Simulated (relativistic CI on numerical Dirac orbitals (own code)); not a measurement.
## Calculated levels, Hs54+

These numbers are calculated, not measured: Dirac-Coulomb-Breit CI, orbitals from a KLI potential per configuration, model QED (radiative potential, 1s self-energy scaled to tabulated hydrogen-like ionisation energies), unscaled Slater integrals (own radial code, finite nucleus).

Configurations in the expansion (outside the closed core [Ar] 3d10 4p6): 4s²4d¹⁰4f⁸, 4s²4d⁹4f⁹, 4s²4d⁸4f¹⁰, 4s²4d¹⁰4f⁷5s, 4s²4d¹⁰4f⁶5s², 4s4d¹⁰4f⁹, 4s²4d¹⁰4f⁷6s, 4d¹⁰4f¹⁰, 4s²4d¹⁰4f⁷7s, 4s4d¹⁰4f⁷5s². Levels of other configurations are missing.

| No. | Configuration | Term | J | E (cm⁻¹) | % | Next component (%) | Lifetime (s) |
| --- | --- | --- | --- | --- | --- | --- | --- |
| 41 | 4s²4d¹⁰4f⁸ | ⁷F | 0 | 498427 | 44 | 23 ¹S | 1.12e-06 |
| 42 | 4s²4d¹⁰4f⁸ | ³G | 3 | 498448 | 30 | 24 ³F | 3.97e-05 |
| 43 | 4s²4d¹⁰4f⁸ | ³H | 5 | 506630 | 28 | 19 ¹H | 3.29e-05 |
| 44 | 4s²4d¹⁰4f⁸ | ⁵H | 7 | 513378 | 42 | 30 ⁵L | 2.28e-06 |
| 45 | 4s²4d¹⁰4f⁸ | ⁵L | 10 | 518631 | 43 | 28 ³O | 2.91e-06 |
| 46 | 4s²4d¹⁰4f⁸ | ⁵L | 9 | 522482 | 52 | 27 ³M | 3.11e-06 |
| 47 | 4s²4d¹⁰4f⁸ | ⁵D | 3 | 527336 | 19 | 17 ³F | 1.38e-06 |
| 48 | 4s²4d¹⁰4f⁸ | ⁵L | 8 | 527425 | 42 | 27 ³K | 3.34e-06 |
| 49 | 4s²4d¹⁰4f⁸ | ⁵I | 4 | 536550 | 26 | 17 ⁵D | 1.44e-06 |
| 50 | 4s²4d¹⁰4f⁸ | ⁵H | 6 | 539242 | 41 | 17 ⁵I | 1.94e-06 |
| 51 | 4s²4d¹⁰4f⁸ | ³O | 12 | 548135 | 64 | 36 ¹Q | 4.78e-01 |
| 52 | 4s²4d¹⁰4f⁸ | ³N | 11 | 549394 | 55 | 45 ³O | 1.19e-05 |
| 53 | 4s²4d¹⁰4f⁸ | ⁵F | 5 | 550616 | 20 | 16 ⁵G | 1.58e-06 |
| 54 | 4s²4d¹⁰4f⁸ | ⁵I | 8 | 557468 | 29 | 25 ¹L | 2.56e-06 |
| 55 | 4s²4d¹⁰4f⁸ | ³F | 4 | 559000 | 20 | 20 ⁵H | 1.98e-06 |
| 56 | 4s²4d¹⁰4f⁸ | ⁵K | 9 | 559238 | 43 | 25 ³N | 2.44e-06 |
| 57 | 4s²4d¹⁰4f⁸ | ⁵G | 6 | 564769 | 23 | 19 ³K | 2.14e-06 |
| 58 | 4s²4d¹⁰4f⁸ | ⁵I | 7 | 566510 | 38 | 23 ³K | 3.01e-06 |
| 59 | 4s²4d¹⁰4f⁸ | ⁵G | 2 | 568554 | 37 | 19 ³P | 1.82e-06 |
| 60 | 4s²4d¹⁰4f⁸ | ⁵H | 3 | 568784 | 30 | 20 ³F | 2.25e-06 |
| 61 | 4s²4d¹⁰4f⁸ | ⁵I | 5 | 577351 | 26 | 21 ³G | 1.92e-06 |
| 62 | 4s²4d¹⁰4f⁸ | ³M | 10 | 577436 | 71 | 20 ³N | 1.58e-05 |
| 63 | 4s²4d¹⁰4f⁸ | ⁵D | 1 | 577588 | 34 | 26 ⁵P | 2.02e-06 |
| 64 | 4s²4d¹⁰4f⁸ | ⁵G | 4 | 585219 | 25 | 18 ⁵H | 1.58e-06 |
| 65 | 4s²4d¹⁰4f⁸ | ⁵F | 1 | 586848 | 30 | 20 ³P | 1.56e-06 |
| 66 | 4s²4d¹⁰4f⁸ | ⁵P | 3 | 591164 | 23 | 21 ⁵G | 2.44e-06 |
| 67 | 4s²4d¹⁰4f⁸ | ⁵H | 7 | 591399 | 35 | 20 ³I | 2.97e-06 |
| 68 | 4s²4d¹⁰4f⁸ | ³K | 8 | 593201 | 44 | 33 ³L | 7.65e-06 |
| 69 | 4s²4d¹⁰4f⁸ | ³I | 6 | 597674 | 22 | 17 ¹I | 3.42e-06 |
| 70 | 4s²4d¹⁰4f⁸ | ⁵F | 2 | 599341 | 25 | 23 ⁵D | 1.90e-06 |

Energies count from the lowest computed level; lifetimes are radiative, by E1, M1, E2, M2 decay to levels of this space only.

The mean weight of the leading LS term, summed over parents, in these 30 levels is 35 %, and that of the leading jj configuration (from the same eigenvectors) 94 %, so jj coupling describes them better and the LS labels are nominal.

At this charge energies of transitions that change n are usually good to better than 1 %, and those within a shell (Δn = 0) to a few per cent.

LS names give the leading component of a level, which can be under half, so a name can repeat, a term be missing and a line seem to break the LS rules.

Time and hardware: the run behind this took 21 s (wall time) on one thread (processor not recorded).
